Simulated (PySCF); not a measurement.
A PySCF script (with the pyscf-properties extension) for the NMR shieldings of `CN(C)[Si@@H](S)N([SiH3])[SiH3]`, C₂H₁₄N₂SSi₃, on a GFN2-xTB geometry:

```python
import basis_set_exchange as bse
import numpy as np
from pyscf import gto, dft
from pyscf.prop import nmr

atoms = """
C    -2.548346   -0.611735    0.935096
N    -1.366452   -0.134496    0.252497
C    -1.688478    0.677733   -0.896511
Si    0.141308    0.031900    1.055116
S     0.410268   -1.747183    2.232029
N     1.381215    0.219619   -0.143849
Si    2.118687   -1.189303   -0.869225
Si    1.909194    1.814008   -0.607724
H    -2.259791   -1.239674    1.773973
H    -3.154812    0.217980    1.313891
H    -3.159490   -1.198455    0.244674
H    -2.308215    0.102868   -1.589487
H    -2.237074    1.581582   -0.607657
H    -0.771425    0.971417   -1.398875
H     0.280631    1.089344    2.055937
H     0.217387   -2.618319    1.255572
H     1.056801   -2.071826   -1.364892
H     2.942366   -0.706701   -1.973170
H     2.930345   -1.874567    0.136391
H     1.766383    1.931681   -2.061166
H     1.028369    2.773134    0.054629
H     3.300719    2.000379   -0.198883
"""
names = dict.fromkeys(["C", "N", "Si", "S", "H"], "pcSseg-1")
basis = {el: gto.basis.parse(bse.get_basis(n, elements=[el], fmt="nwchem")) for el, n in names.items()}
mol = gto.M(atom=atoms, basis=basis, charge=0, verbose=0)
mf = dft.RKS(mol, xc="PBE0")
mf.grids.level = 2
mf.grids.alignment = dft.numint.BLKSIZE   # the property module wants whole blocks of grid points
mf.conv_tol = 1e-9
mf.kernel()

calc = nmr.RKS(mf)   # GIAO
C = mf.mo_coeff
Co = C[:, mf.mo_occ > 0]
resp = mf.gen_response(singlet=True, hermi=2)
def vind(x):   # induced exchange potential for any number of trial vectors
    d = np.einsum("pi,xij,qj->xpq", C, 2 * x.reshape(-1, C.shape[1], Co.shape[1]), Co, optimize=True)
    return np.einsum("xpq,pi,qj->xij", resp(d - d.transpose(0, 2, 1)), C, Co, optimize=True).ravel()
mo1, _ = nmr.rhf.solve_mo1(calc, with_cphf=vind)
sigma = calc.kernel(mo1)
for i, s in enumerate(sigma):   # ppm
    w = np.linalg.eigvalsh((s + s.T) / 2)
    print("%2d %-2s iso %8.1f  s11 %8.1f  s22 %8.1f  s33 %8.1f" % (i, mol.atom_pure_symbol(i), w.mean(), *w))
```

Problem. What are the results?

Solution. 
```
 0 C  iso    147.5  s11    125.7  s22    132.1  s33    184.8
 1 N  iso    227.4  s11    203.4  s22    221.2  s33    257.6
 2 C  iso    148.3  s11    124.9  s22    135.7  s33    184.2
 3 Si iso    364.8  s11    311.1  s22    366.7  s33    416.7
 4 S  iso    707.6  s11    610.1  s22    657.1  s33    855.8
 5 N  iso    264.4  s11    233.4  s22    271.9  s33    287.9
 6 Si iso    404.3  s11    368.2  s22    382.9  s33    461.7
 7 Si iso    398.0  s11    362.8  s22    370.8  s33    460.4
 8 H  iso     28.0  s11     21.4  s22     30.4  s33     32.3
 9 H  iso     29.4  s11     24.7  s22     26.7  s33     36.9
10 H  iso     29.4  s11     25.0  s22     26.5  s33     36.6
11 H  iso     29.3  s11     25.1  s22     26.5  s33     36.3
12 H  iso     29.3  s11     25.1  s22     26.3  s33     36.5
13 H  iso     28.6  s11     22.7  s22     30.5  s33     32.6
14 H  iso     26.4  s11     23.0  s22     24.4  s33     31.7
15 H  iso     31.3  s11     24.8  s22     28.1  s33     41.0
16 H  iso     27.1  s11     23.3  s22     25.8  s33     32.1
17 H  iso     27.1  s11     23.3  s22     25.7  s33     32.3
18 H  iso     26.7  s11     22.4  s22     25.6  s33     32.0
19 H  iso     26.8  s11     23.3  s22     24.8  s33     32.4
20 H  iso     27.0  s11     23.2  s22     26.3  s33     31.6
21 H  iso     26.9  s11     22.7  s22     24.6  s33     33.4
```

These numbers come from an equivalent density-fitted implementation of the same equations, which agrees with the script to about 0.01 ppm for H and up to a few tenths of a ppm for heavy atoms, so last digits may differ.

Problem. Turn these shieldings into chemical shifts. References, each an isolated molecule treated in the same way: 13C (σref 186.93), 29Si (σref 349.16), 1H (σref 31.72) against TMS; NH3 for 15N (σref 267.73); 33S (σref 503.73) against CS2.

Solution. Averaging equivalent atoms: C 0/2: 39.0; N 1: 40.3; N 5: 3.3; Si 3: -15.7; Si 6/7: -52.0; S 4: -204; H 14: 5.35; H 16/17/18/19/20/21: 4.78; H 8/9/10/11/12/13: 2.72; H 15: 0.43 ppm. Experimental scales use liquid or dissolved standards, which lie at an offset from isolated NH3 (liquid NH3: subtract about 20 ppm).

Size and cost of the density-fitted run: 234 basis functions, 3.1 min wall time on 1 thread of an Intel Xeon, shared host; peak memory 1.1 GiB.
